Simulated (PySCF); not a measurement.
# Static response to an electric field

[W(vinyl)(CO)5]-, C7H3O5W (charge -1 and singlet state).
Cartesian coordinates in Å at the PBE0-D3(BJ)/def2-SVP level; atoms count from 1:
```xyz
16
C7H3O5W angstrom
W     -0.147    0.154   -0.693
C     -0.104    0.116    1.589
C      0.610   -0.664    2.419
H     -0.758    0.834    2.117
H      1.307   -1.430    2.050
H      0.543   -0.587    3.516
C     -0.162    0.168   -2.710
O     -0.164    0.168   -3.873
C      1.904    0.177   -0.588
O      3.052    0.183   -0.490
C     -2.193    0.124   -0.589
O     -3.345    0.108   -0.513
C     -0.173    2.200   -0.587
O     -0.192    3.352   -0.507
C     -0.118   -1.895   -0.587
O     -0.094   -3.043   -0.488
```

Level: PBE0/def2-SVPD (PySCF), static field, nuclei fixed, core orbitals frozen in the response. The polarisability tensor in these axes (au):

```
x   168.36  -4.46   8.18
y    -4.46 169.06  -8.72
z     8.18  -8.72 172.37
```

What are the eigenvalues, a third of the trace, and Δα (Δα² = ½Σ(αi − αj)² over the three pairs)?

Principal values 160.81, 164.24 and 184.74 au; mean 169.93 au = 25.18 Å³ = 28.02 × 10⁻⁴⁰ C²·m²/J; Δα = 22.41 au (13 % of the mean).

Give the principal axes and the span of the nuclei along them.

Largest value along (0.49, -0.53, 0.70), where the nuclei span 5.88 Å; middle along (0.72, 0.69, 0.01), 4.68 Å; least along (-0.49, 0.50, 0.72), 4.93 Å. The strongest response lies along the longest span, while the other two are in reverse order.

What depolarisation ratio follows for Rayleigh scattering of linearly polarised light, taking the static tensor?

ρ = 3Δα²/(45ᾱ² + 4Δα²) = 1507.0/(1299420 + 2009.4) = 0.00116.

Sum over states: ᾱ = Σ f/ω², ω in Eh. What share falls to these 10 lowest TDDFT singlets (eV, f)? 3.08, 0.0000; 3.13, 0.0023; 3.19, 0.0077; 3.30, 0.0005; 3.33, 0.0076; 3.34, 0.0058; 3.68, 0.0006; 3.72, 0.0001; 3.77, 0.0000; 4.19, 0.0001.

They add up to 1.71 au, 1.0 % of the 169.93 au; the largest single term is 0.56 au, from the state at 3.19 eV. Terms in order: 0.00, 0.18, 0.56, 0.04, 0.51, 0.38, 0.03, 0.01, 0.00, 0.00 au. Higher excitations give the rest. The strengths listed sum to 0.025.

Geometry: PBE0-D3(BJ)/def2-SVP; no solvent, vibrations or thermal averaging. Atoms past krypton carry effective core potentials; spin–orbit coupling is left out. The geometry's basis has no diffuse functions.

Timing: the TDDFT PBE0/def2-SVPD run behind this (16 atoms in its input) needed 2.7 min of wall time on one thread of Arm Neoverse V1, with a peak memory of 1.5 GiB. The host was shared with other jobs, which can slow a run.
